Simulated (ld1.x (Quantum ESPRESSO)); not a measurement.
**manganese: RRKJ pseudisation with LDA (PZ), scalar-relativistic reference atom.**

Input for ld1.x (Quantum ESPRESSO) 7.5:

```
&input
   title='Mn', zed=25., rel=1, dft='PZ', iswitch=3,
   config='[Ar] 3d5 4s2 4p0',
   nld=3, rlderiv=1.30, eminld=-8.0, emaxld=5.0, deld=0.04
 /
 &inputp
   pseudotype=2, tm=.false., lloc=1,
   nlcc=.false.,
   file_pseudopw='Mn.UPF', file_wfcaegen='ae.wfc', file_wfcncgen='nc.wfc', file_beta='beta', file_chi='chi'
 /
3
3S  1  0   2.00   0.00  1.10  1.10  0.0
3D  3  2   5.00   0.00  1.20  1.20  0.0
3P  2  1   6.00   0.00  0.80  0.80  0.0
 &test
   configts(1)='3s2 3p6 3d5 4s2 4p0'
 /
```

Command:

```bash
ld1.x < Mn.in > Mn.out
```

Resulting log (shortened: banner, matrices, multipoles, cross overlaps and the repeated all-electron block are left out):

```
Program LD1 v.7.5
     --------------------------- All-electron run ----------------------------

     Mn
     scalar relativistic calculation

     atomic number is 25.00
     dft =PZ   lsd =0 sic =0 latt =0  beta=0.20 tr2=1.0E-14
     Exchange-correlation= PZ
                           (   1   1   0   0   0   0   0)
     mesh =1187 r(mesh) = 100.09544 a.u. xmin = -7.00 dx = 0.01250
     1 Ry =  13.60569312 eV, c = 137.03599908

     n l     nl                  e(Ry)          e(Ha)          e(eV)
     1 0     1S 1( 2.00)      -471.4664      -235.7332     -6414.6273
     2 0     2S 1( 2.00)       -54.5516       -27.2758      -742.2125
     2 1     2P 1( 6.00)       -46.2877       -23.1439      -629.7768
     3 0     3S 1( 2.00)        -6.2771        -3.1385       -85.4037
     3 1     3P 1( 6.00)        -4.0047        -2.0023       -54.4860
     3 2     3D 1( 5.00)        -0.5150        -0.2575        -7.0071
     4 0     4S 1( 2.00)        -0.3888        -0.1944        -5.2896
     4 1     4P 1( 0.00)        -0.1084        -0.0542        -1.4746

     final scf error:  1.1E-15 reached in  31 iterations

     Etot =   -2312.275944 Ry,   -1156.137972 Ha,  -31460.116915 eV

     Ekin =    2336.663767 Ry,    1168.331883 Ha,   31791.930143 eV
     Encl =   -5524.260032 Ry,   -2762.130016 Ha,  -75161.386723 eV
     Eh   =     974.761691 Ry,     487.380845 Ha,   13262.308435 eV
     Exc  =     -99.441370 Ry,     -49.720685 Ha,   -1352.968769 eV

     normalization and overlap integrals

     s(1S/1S) =  1.000000  <r> =   0.0610  <r2> =    0.0050  r(max) =   0.0400
     s(2S/2S) =  1.000000  <r> =   0.2801  <r2> =    0.0927  r(max) =   0.2331
     s(2P/2P) =  1.000000  <r> =   0.2474  <r2> =    0.0753  r(max) =   0.1885
     s(3S/3S) =  1.000000  <r> =   0.8532  <r2> =    0.8413  r(max) =   0.7361
     s(3P/3P) =  1.000000  <r> =   0.9054  <r2> =    0.9685  r(max) =   0.7547
     s(3D/3D) =  1.000000  <r> =   1.2227  <r2> =    2.0248  r(max) =   0.7547
     s(4S/4S) =  1.000000  <r> =   3.0681  <r2> =   10.9382  r(max) =   2.4747
     s(4P/4P) =  1.000000  <r> =   4.4023  <r2> =   23.1554  r(max) =   3.3825

     ------------------------ End of All-electron run ------------------------

     --------------------- Generating NC pseudopotential ---------------------

      Generating local pot.: lloc=1, matching radius rcloc =   0.8000

      Wfc   3S  rcut= 1.112  Estimated cut-off energy=      105.22 Ry
      This function has    0 nodes for 0 < r <    1.112

      Wfc   3D  rcut= 1.199  Estimated cut-off energy=      161.84 Ry
      This function has    0 nodes for 0 < r <    1.199

     ------------------- End of pseudopotential generation -------------------

     Computing logarithmic derivative in   1.30004
     Computing logarithmic derivative in   1.30004
     Computing the partial wave expansion
     R is outside the sphere for l=    0 j= 0.00
       no projector for channel:   1
     R is outside the sphere for l=    2 j= 0.00

     ---------------------- Testing the pseudopotential ----------------------

     Mn
     scalar relativistic calculation

     atomic number is 25.00   valence charge is 15.00
     dft =PZ   lsd =0 sic =0 latt =0  beta=0.20 tr2=1.0E-14
     mesh =1187 r(mesh) = 100.09544 xmin = -7.00 dx = 0.01250

     n l     nl             e AE (Ry)        e PS (Ry)    De AE-PS (Ry)
     1 0     3S   1( 2.00)       -6.27706       -6.27706        0.00000
     2 1     3P   1( 6.00)       -4.00465       -4.00475        0.00010
     3 2     3D   1( 5.00)       -0.51502       -0.51502        0.00000
     2 0     4S   1( 2.00)       -0.38878       -0.39372        0.00494
     3 1     4P   1( 0.00)       -0.10838       -0.10875        0.00037

     eps = 4.1E-15  iter = 16

     Etot =   -2312.275944 Ry,   -1156.137972 Ha,  -31460.116915 eV
     Etotps =  -206.787714 Ry,    -103.393857 Ha,   -2813.490172 eV

     Ekin =     102.408633 Ry,      51.204316 Ha,    1393.340432 eV
     Encl =    -452.107122 Ry,    -226.053561 Ha,   -6151.230757 eV
     Ehrt =     173.734032 Ry,      86.867016 Ha,    2363.771922 eV
     Ecxc =     -21.917899 Ry,     -10.958950 Ha,    -298.208208 eV
     Epseu=      -8.905357 Ry,      -4.452679 Ha,    -121.163561 eV

     ---------------------- End of pseudopotential test ----------------------
```

Generation and configuration tests took about 2.3 s on one core of a shared server CPU.
